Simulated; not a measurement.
Born–Oppenheimer molecular dynamics of ClH6MgNO (10 atoms, charge 0, multiplicity 1). It starts at the highest image of a converged band. Of that band: A structure lower than the last end lies on the path between it and the top, so the climb from that side starts below the end, which may itself be a saddle point or a shallow side well. A vibrational analysis at the climbing image gives one clearly imaginary mode, 320i cm⁻¹: a first-order saddle point.

All numbers below come from an electronic-structure code, RKS r2SCAN-D4/STO-3G.

```yaml
ensemble: NVE (velocity Verlet)
time_step: 0.5 fs
steps_asked: 200
starting_velocities_drawn_for: 300 K
seed: 10085
```

First frame:

```xyz
10
Properties=species:S:1:pos:R:3
Mg -0.929 0.153 -0.634
H -0.900 1.745 -0.251
Cl -1.039 -0.872 -2.499
H 0.634 -0.354 0.722
N -0.275 -0.988 0.842
H 0.337 1.522 -0.018
O 1.191 0.864 0.122
H -0.603 -0.922 1.832
H -0.038 -1.993 0.682
H 1.622 0.844 -0.798
```

(1) What does the run give?

(2) What happens to the structure?

(3) How do temperature and energy run in time?

Answers

(1) The run went to its last step.

```json
{"steps done": "200", "time covered": "100 fs", "mean temperature over the second half": "167 K", "spread of the potential energy over the second half": "2.7 meV per atom", "mean potential energy of the second half above the start": "13.9 meV per atom"}
```

The conserved energy stayed within 0.17 meV per atom of its start (net change 0.09 meV per atom), so the integration is sound. A run of 0.1 ps of so small a system gives no equilibrium averages. The orbitals stay closed-shell, which can raise the energy where a bond breaks towards radicals; this wasn't checked here. Limits of this set-up: minimal basis.

(2) Between its relaxed ends the band would form Mg1–H4, Mg1–O7, H2–H6 and break Mg1–H2, H6–O7. These pairs go: Mg1–H4 2.13 → 2.24 Å, Mg1–O7 2.36 → 2.77 Å, H2–H6 1.28 → 1.38 Å, Mg1–H2 1.64 → 1.65 Å, H6–O7 1.09 → 1.11 Å. In the last frame they stand as before the step (other bonds may differ from the relaxed reactants and products). These pairs come and go: their bonding changes 8 times, last at 96 of 100 fs, so the outcome isn't settled. It ends as ClH4MgN + H2O. Pairs count as bonded within 1.25 times the sum of covalent radii (0.12 Å more for H–H). Another seed would give other details.

(3) 
| time (fs) | T (K) | potential energy less start (eV) | conserved less start (meV/atom) |
| --- | --- | --- | --- |
| 0 | 300 | 0.000 | 0.00 |
| 8 | 157 | 0.149 | 0.12 |
| 16 | 173 | 0.132 | 0.12 |
| 24 | 184 | 0.121 | 0.08 |
| 32 | 162 | 0.144 | 0.12 |
| 40 | 189 | 0.115 | 0.08 |
| 48 | 138 | 0.169 | 0.13 |
| 56 | 162 | 0.144 | 0.10 |
| 64 | 176 | 0.129 | 0.10 |
| 72 | 159 | 0.147 | 0.12 |
| 80 | 197 | 0.107 | 0.08 |
| 88 | 148 | 0.158 | 0.10 |
| 96 | 139 | 0.168 | 0.10 |

Time of the run: 10 min on 1 thread of Intel(R) Xeon(R) Processor @ 2.70GHz, with other jobs on the host, peak memory 0.13 GiB.
